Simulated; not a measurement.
The structure below was handed to an optimiser as a first guess. [WF5(OH)]+, multiplicity 2.

```xyz
8

W     -0.1175     0.2585    -0.0543
F     -0.9152     1.8791    -0.4415
F      1.2863     1.2197     0.7324
F      0.7244     0.4039    -1.7135
F     -1.0376     0.2658     1.5581
F     -1.6001    -0.5173    -0.8526
O      0.6303    -1.3552     0.2900
H      1.0294    -2.1545     0.4812
```
Charge +1, spin multiplicity 2.

Problem. What does the optimisation end at, by r2SCAN/def2-TZVP with def2 ECPs, unrestricted?

Solution. After 15 energy evaluations the energy has fallen by 1.47 eV and the intended bonds are there, in a shape that is six-coordinate with largest angles of 180° and 166°, trans F/F, F/F, F/O. The end point (Cs): minimum.

Final distances W1–F2 1.787 Å, W1–F3 1.824 Å, W1–F4 1.818 Å, W1–F5 1.818 Å, W1–F6 1.812 Å, W1–O7 2.219 Å; angles at W1 77, 77, 82, 84, 88, 88, 89, 89, 96, 98, 103, 103, 154, 166, 180°.

No other multiplicity that converged ends lower. At the end point <S²> = 0.75. Spin–orbit coupling is left out, which matters for heavy atoms. Bonds are judged by distance (1.2 times the sum of covalent radii, 1.32 for bridging hydrogen, 1.5 where pieces are held stiffly; atoms across a flat four-ring of two O, N, S or halogen bridges, and doubly bridged s-block atoms, are not joined).
